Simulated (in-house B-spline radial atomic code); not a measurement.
Atomic self-consistent-field run: Np⁺. Level of theory: Dirac-Kohn-Sham HSE06, spherical fractional occupations, exact exchange averaged over the configuration, Fermi nucleus of rms radius 5.74355 fm; calculated with a radial B-spline atomic code at the basis-set limit.

Command:
```bash
python run_scf.py task.json out
```
Settings (nuclear radius in fm, mass in u):
```
Z                93
configuration    [Rn] 5f4 6d1 7s1
hamiltonian      dirac
method           hse06
spin_polarised   False
nucleus          fermi
rms_radius       5.74355
atomic_mass      237.04817
speed_of_light   137.035999084
exact_exchange   averaged over the configuration
```

Output (hartree, bohr):
```
 radial grid: 80 intervals, B-splines of order 8, outer radius 60 bohr

 iter        energy (Eh)    residual
    1      -28847.778899    1.66e+00
    2      -28853.313989    3.75e-01
    3      -28857.126898    8.17e-02
    4      -28857.426789    2.51e-02
    5      -28857.453254    1.58e-02
    6      -28857.460279    3.15e-03
    7      -28857.460438    1.77e-03
    8      -28857.460598    3.47e-04
    9      -28857.460603    1.02e-05
   10      -28857.460603    3.78e-07

 total energy                    -28857.46060
 kinetic                           35487.6358
 electron-nucleus                 -74585.0478
 Hartree                           10725.3073
 exact exchange                     -117.0121
 exchange-correlation               -368.3440

 first-order corrections (not in the total)
   Gaunt                            43.7582
   retardation                      -4.6096
   frequency dependence             -1.0504
   self-energy                      35.5546
   Uehling                          -9.0200
   Wichmann-Kroll                    0.4859
   recoil                            0.0378

 orbital      occ     eigenvalue          <r>       <r^2>       <1/r>       <r^4>       r_max    small
 1s1/2      2.000     -4371.0811    0.0134417 0.000254167     124.836 1.85319e-07    0.007972  1.31e-01
 2s1/2      2.000      -821.7099    0.0556098  0.00373608     31.6474 2.50004e-05     0.04777  3.08e-02
 2p1/2      2.000      -793.0170    0.0449587  0.00256744     31.6172 1.42469e-05     0.03399  3.10e-02
 2p3/2      4.000      -644.5662    0.0553146  0.00373026     23.0717 2.73765e-05     0.04304  2.61e-02
 3s1/2      2.000      -209.1579     0.144796   0.0241577     11.5087 0.000887635      0.1348  1.06e-02
 3p1/2      2.000      -195.9706     0.135931   0.0216754     11.4188 0.000751228      0.1247  1.06e-02
 3p3/2      4.000      -161.5814     0.154525   0.0277741     9.16153  0.00120888      0.1427  9.13e-03
 3d3/2      4.000      -140.5690     0.133216   0.0208287     9.05924 0.000764349      0.1097  9.02e-03
 3d5/2      6.000      -133.6453     0.138693    0.022449     8.60819 0.000875274      0.1144  8.66e-03
 4s1/2      2.000       -54.2654     0.314479    0.111773     4.93124   0.0178998         0.3  3.86e-03
 4p1/2      2.000       -48.2630     0.312593    0.111331     4.82266   0.0181741      0.2959  3.76e-03
 4p3/2      4.000       -39.2211      0.34891    0.138297     4.05454   0.0278773      0.3303  3.22e-03
 4d3/2      4.000       -29.6142     0.345319     0.13741      3.8733   0.0291032       0.318  3.00e-03
 4d5/2      6.000       -27.9531     0.356202    0.145973     3.71532   0.0327481       0.328  2.87e-03
 5s1/2      2.000       -12.4432      0.65498    0.479474     2.18664    0.322029      0.6226  1.24e-03
 5p1/2      2.000       -10.0683     0.680455    0.519807     2.07622    0.385379      0.6399  1.15e-03
 5p3/2      4.000        -7.9068      0.75825    0.645068     1.79306     0.59435      0.7108  9.61e-04
 4f5/2      6.000       -15.3168     0.344641     0.13896     3.44906   0.0343499      0.2786  2.52e-03
 4f7/2      8.000       -14.8812         0.35    0.143164      3.3897   0.0363675      0.2829  2.47e-03
 5d3/2      4.000        -4.3845     0.847007    0.814683     1.57153     1.00333      0.7663  7.67e-04
 5d5/2      6.000        -4.0602     0.874743    0.868902       1.512      1.1434      0.7896  7.24e-04
 6s1/2      2.000        -2.1382      1.44676     2.33886    0.921125     7.87117       1.325  3.01e-04
 6p1/2      2.000        -1.4270      1.61221     2.92208    0.817875     12.6908       1.442  2.42e-04
 6p3/2      4.000        -1.0663      1.84953      3.8511    0.696897      22.296       1.635  1.83e-04
 5f5/2      1.714        -0.4453      1.36918     2.31547    0.978559     12.0103       1.009  3.30e-04
 5f7/2      2.286        -0.4102      1.41118     2.47236    0.951562     13.9883       1.028  3.14e-04
 6d3/2      0.400        -0.3245      2.83127     9.32014    0.450669     150.235       2.256  7.52e-05
 6d5/2      0.600        -0.3043      2.96517     10.2151    0.428445     179.843       2.365  6.78e-05
 7s1/2      1.000        -0.3580      3.72391     15.5069    0.337046     352.917       3.301  4.46e-05
```

Cost of the run: 8.3 s on 1 thread of AMD EPYC 9R45 96-Core Processor (shared host).

For the Dirac Hamiltonian the kinetic term is c α·p + (β - 1)c².
